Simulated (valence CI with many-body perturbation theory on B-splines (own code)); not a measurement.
# Ts⁵²⁺ in three bases

Calculated by configuration interaction combined with many-body perturbation theory (CI+MBPT): five valence electrons over a frozen Dirac-Fock core [Kr] 4d10 4f14, a basis of 9 s, 9 p, 8 d, 6 f, 3 g, 1 h functions for each j, with the one-electron correlation potential Σ1, the two-electron term Σ2, the three-electron term Σ3, Breit, model QED; selected CI, second order for the rest, scaled by the run's own slope (own B-spline code, finite nucleus).

No measured spectrum was set against this ion. As an estimate, large intervals hold to a few tenths of a per cent, small ones and those within an open d or f shell to about a per cent. The list stops below the first excitations out of the core. The start configuration was taken from a lighter ion of the sequence.

The reference run has the lowest level (5s^2 5p1/2^2 5p3/2) J=3/2 and an ionisation energy of 2349.24 eV. Its largest variational space holds 20000 state functions.

Levels are named by their leading jj configuration (3d3/2^4 stands for four electrons in 3d with j = 3/2), which in mixed levels can hold well under half, so a name can repeat and another be missing.

Changed runs:
A. basis 6 s, 6 p, 5 d, 3 f, 1 g
B. basis 5 s, 5 p, 4 d, 2 f

Excitation energies of the reference run in cm⁻¹, and shifts in cm⁻¹:

```
                     Level  Reference      A      B
(5s^2 5p1/2^2 5d3/2) J=3/2    1507270    +94   +527
(5s^2 5p1/2^2 5d5/2) J=5/2    2031550   +121   +728
(5s^2 5p1/2 5p3/2^2) J=3/2    2898760   -309   -676
(5s^2 5p1/2 5p3/2^2) J=5/2    2934420   -189   -237
(5s^2 5p1/2 5p3/2^2) J=1/2    2988720   -102    +89
    Ionisation energy (eV)    2349.24  -0.07  -0.19
```

Timing: 3 timed runs behind this needed 59 to 83 s of wall time each, on one thread of Arm Neoverse V2. The hosts were shared with other jobs, which can slow a run.
